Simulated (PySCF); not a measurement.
Sb2, charge +1, doublet, geometry from GFN2-xTB (a state made from the parent by changing its charge; the spin is typed, not shown lowest) (core potentials on Sb).

Input for PySCF:
```python
from pyscf import gto, scf, dft, solvent

mol = gto.M(
    atom='''
Sb   -0.000000   -0.000000   -1.344861
Sb    0.000000    0.000000    1.344861
''',
    basis='def2-svp',
    ecp={'Sb': 'def2-svp'},
    charge=1,
    spin=1,
    verbose=4,
)

mf = dft.UKS(mol)
mf.xc = 'pbe'
mf = mf.PCM()
mf.with_solvent.method = 'IEF-PCM'
mf.with_solvent.eps = 19.264
mf.with_solvent.lebedev_order = 41
mf.kernel()
mf.analyze()
```

Question: What number of basis functions does PBE/def2-SVP, IEF-PCM(2-propanol) run with PySCF give?

Answer: 52

Question: What total energy does PBE/def2-SVP, IEF-PCM(2-propanol) give?

Answer: -480.295548 Ha

Question: What <S^2> does PBE/def2-SVP, IEF-PCM(2-propanol) give?

Answer: 0.751

Question: What HOMO energy does PBE/def2-SVP, IEF-PCM(2-propanol) give?

Answer: -6.54 eV

These values belong to the state on which the SCF converged, which isn't shown to be the lowest.
